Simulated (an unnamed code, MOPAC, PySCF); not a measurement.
Isomers of C2S3. Gas-phase values, no solvent. Strings in code marks are SMILES.

Quantity: electronic energy of isomers of C2S3 relative to `S=c1sc1=S`, in kcal/mol. The restricted reference of `S1c2ssc21` and `S=c1sc1=S` is unstable towards unrestricted orbitals. Semi-empirical values (MOPAC) are differences of heats of formation.

Level 1: frozen-core CCSD(T)/cc-pVTZ // B3LYP-D3(BJ)/def2-TZVP (unnamed code)
Level 2: PBE-D3(BJ)/def2-TZVP // B3LYP-D3(BJ)/def2-TZVP (PySCF)
Level 3: HF/3-21G // B3LYP-D3(BJ)/def2-TZVP (PySCF)
Level 4: PM7 // B3LYP-D3(BJ)/def2-TZVP (MOPAC)

| species | level 2 | level 3 | level 4 |
|---|---|---|---|
| `S1c2ssc21` | 53.9 | 97.8 | 63.1 |

**Question.** What does level 1 give for each?

**Answer.** 
- `S1c2ssc21`: 53.3
